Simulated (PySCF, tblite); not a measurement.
Isomers of C4H7FOSi, one GFN2-xTB conformer each. Single-point energies are computed at PBE0/pcSseg-1 (PySCF, gas phase, no added dispersion term), electronic only.

```
             SMILES  GFN2-xTB relative energy (kcal/mol)
 O=C(/C=C/F)C[SiH3]                                 59.9
C=C1C[C@H]1O[SiH2]F                                  0.0
 C[SiH2]/C(F)=C/C=O                                 72.5
   O=C=C(F)CC[SiH3]                                 69.5
```

Conformers: `[O:1]=[C:2](/[CH:3]=[CH:4]/[F:5])[CH2:6][SiH3:7]` with O1–C2–C3–C4 0°, O1–C2–C6–Si7 0°; `[CH2:1]=[C:2]1[CH2:3][C@H:4]1[O:5][SiH2:6][F:7]` with C3–C4–O5–Si6 147°, C4–O5–Si6–F7 64°; `[CH3:1][SiH2:2]/[C:3]([F:4])=[CH:5]/[CH:6]=[O:7]` with C1–Si2–C3–F4 -62°, C3–C5–C6–O7 180°; `[O:1]=[C:2]=[C:3]([F:4])[CH2:5][CH2:6][SiH3:7]` with C2–C3–C5–C6 103°, C3–C5–C6–Si7 177°.

Question: What does PBE0/pcSseg-1 give for the same structures?

Answer: 
```json
{"SMILES": "C=C1C[C@H]1O[SiH2]F", "PBE0/pcSseg-1 E (Eh)": "-620.67702", "PBE0/pcSseg-1 (kcal/mol)": "0.0", "GFN2-xTB (kcal/mol)": "0.0", "point group": "C1"}
{"SMILES": "C[SiH2]/C(F)=C/C=O", "PBE0/pcSseg-1 E (Eh)": "-620.63725", "PBE0/pcSseg-1 (kcal/mol)": "25.0", "GFN2-xTB (kcal/mol)": "72.5", "point group": "C1"}
{"SMILES": "O=C(/C=C/F)C[SiH3]", "PBE0/pcSseg-1 E (Eh)": "-620.63297", "PBE0/pcSseg-1 (kcal/mol)": "27.6", "GFN2-xTB (kcal/mol)": "59.9", "point group": "Cs"}
{"SMILES": "O=C=C(F)CC[SiH3]", "PBE0/pcSseg-1 E (Eh)": "-620.59893", "PBE0/pcSseg-1 (kcal/mol)": "49.0", "GFN2-xTB (kcal/mol)": "69.5", "point group": "C1"}
```

Both levels put the same isomer lowest; measured from each level's own lowest isomer, the values differ by up to 47.5 kcal/mol (C[SiH2]/C(F)=C/C=O: 72.5 against 25.0). As drawn, the lowest has a three-membered ring, an Si–O bond and an Si–F bond, which the highest lacks; the highest has a C=O bond, cumulated double bonds and an Si–C bond, which the lowest lacks.

Question: Which frontier levels, dipoles and rotational constants go with these structures?

Answer: 
```
             SMILES  HOMO (eV, PBE0/pcSseg-1)  LUMO (eV)  dipole (D)       A, B, C (MHz)
C=C1C[C@H]1O[SiH2]F                     -7.80      -0.33        1.81    4609, 1179, 1069
 C[SiH2]/C(F)=C/C=O                     -7.42      -1.98        4.16  5133, 943.0, 879.4
 O=C(/C=C/F)C[SiH3]                     -7.79      -1.76        1.96  8985, 815.4, 757.7
   O=C=C(F)CC[SiH3]                     -6.67      -1.95        1.53  4332, 897.1, 783.5
```

Question: What happens when harmonic zero-point energies from GFN2-xTB frequencies are added?

Answer: 
```csv
SMILES,ZPE (kcal/mol),electronic (kcal/mol),with ZPE (kcal/mol)
C=C1C[C@H]1O[SiH2]F,61.4,0.0,0.0
C[SiH2]/C(F)=C/C=O,59.7,25.0,23.2
O=C(/C=C/F)C[SiH3],58.8,27.6,25.1
O=C=C(F)CC[SiH3],59.3,49.0,46.9
```

The zero-point energies span 2.6 kcal/mol. The order is unchanged.

Wall times with 14 atoms in the input: PBE0/pcSseg-1 NMR shielding in PySCF (4 runs), 27 to 55 s each. They ran on one thread of various Arm Neoverse and Intel Xeon processors. The hosts were shared with other jobs.
